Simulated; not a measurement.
Si, configuration [Ne] 3s2 3p2. Method: non-relativistic Kohn-Sham, exchange-only B88, spin-polarised, spherical densities, point nucleus; open shells are filled with parallel spins first; computed with a radial shooting solver on a logarithmic mesh with Libxc functionals.

Normalised radial functions P(r) = r R(r), r in bohr:

| r | 2s up | 2p down |
|---|---|---|
| 0.01285 | 0.2882 | 0.0131 |
| 0.01647 | 0.3502 | 0.0209 |
| 0.02128 | 0.4212 | 0.0338 |
| 0.02749 | 0.4954 | 0.0541 |
| 0.03551 | 0.5649 | 0.0854 |
| 0.04587 | 0.6174 | 0.1330 |
| 0.05925 | 0.6342 | 0.2031 |
| 0.07653 | 0.5916 | 0.3027 |
| 0.09886 | 0.4634 | 0.4378 |
| 0.1277 | 0.2297 | 0.6100 |
| 0.165 | -0.1114 | 0.8118 |
| 0.2114 | -0.5143 | 1.0151 |
| 0.2731 | -0.9342 | 1.1967 |
| 0.3527 | -1.2546 | 1.3005 |
| 0.4556 | -1.3757 | 1.2821 |
| 0.5886 | -1.2575 | 1.1271 |
| 0.7603 | -0.9522 | 0.8648 |
| 0.9821 | -0.5836 | 0.5632 |
| 1.269 | -0.2791 | 0.3000 |
| 1.639 | -0.0994 | 0.1249 |
| 2.117 | -0.0244 | 0.0382 |
| 2.735 | -0.0038 | 0.0079 |
| 3.504 | -0.0003 | 0.0011 |
| 4.527 | 0.0000 | 0.0001 |
| 5.847 | 0.0000 | 0.0000 |
| 7.553 | 0.0000 | 0.0000 |
| 9.757 | 0.0000 | 0.0000 |

2s up: eigenvalue -137.54 eV, 1 radial node at r = 0.153 bohr, <r> = 0.571 bohr, 90 % of the charge inside 0.900 bohr. 2p down: eigenvalue -94.260 eV, 0 radial nodes, <r> = 0.538 bohr, 90 % of the charge inside 0.905 bohr.

Cost: the calculation behind this needed 0.15 s on one thread (processor not recorded).
